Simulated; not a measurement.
Consider the formal exchange of groups at the Si–S bond: `C[SiH](S)[GaH2]` + `[GeH3][GeH3]` → `C[SiH]([GaH2])[GeH2][GeH3]` + H₂S.

Isolated molecules relaxed with PBE0-D4/def2-TZVP; ΔE leaves out vibrations. CBS: MP2 limit from def2 TZ/QZ plus the TZ coupled-cluster correction, frozen cores. This one scheme is used for every species. Functionals use def2-TZVPP. B3LYP here is the variant with VWN-RPA as its local correlation; programs differ in this. For Ga, Ge outer-core shells are correlated without core-valence functions, which leaves a few kJ/mol of doubt a bond. Scalar relativity is left out up to krypton. One conformer a species, not always the lowest. Close contacts that the SMILES don't draw, and that count in the energies: Ga···S 2.78 Å in `C[SiH](S)[GaH2]`.

```
          level  ΔE (kJ/mol)
         PBE-D4         31.8
        BLYP-D4         27.9
        ωB97M-V         34.3
            PBE         34.4
          B3LYP         30.8
CCSD/def2-TZVPP         23.6
  HF/def2-QZVPP         25.9
 CCSD/CBS(def2)         26.4
```

Problem. What does CCSD(T)/CBS give? (Estimate.)

Solution. The calculation gave: +28.6 kJ/mol. The listed levels differ from it by 3.2, -0.7, 5.7, 5.8, 2.2, -5.0, -2.7, -2.2 kJ/mol.

Largest T1 diagnostic among the species: 0.013.

The D4 term adds −3.9 kJ/mol with B3LYP and −3.1 kJ/mol with PBE0; it sums over pairs of atoms, weighted by their polarisabilities, and B3LYP, whose exchange is more repulsive, gets the larger term. Leaving LDA and LC-ωPBE aside and taking each functional with its dispersion term where it has one, the values, not all of them listed here, spread over 15.5 kJ/mol, from BHLYP-D4 to B97M-V. LDA lies +10.4 kJ/mol from PBE without D4.

CCSD(T)/CBS has its own doubt, a few kJ/mol and more with outer-core shells, so smaller differences from it don't rank the levels.

Wall-clock times of runs on species here (3 to 16 atoms): BLYP-D4/def2-TZVPP single point (4 runs), 0.2 to 6.5 s each on 2 to 4 threads, plus one NVIDIA H100 GPU for one of the runs; PBE0-D4/def2-TZVP vibrational analysis (4 runs), 2.9 s to 2.4 min each on 2 to 4 threads, plus one NVIDIA H100 GPU for one of the runs. They ran on AMD EPYC 7R13 or Arm Neoverse V2 (where recorded). Some hosts and some GPUs were shared, so the times are rough. The program was a development build.
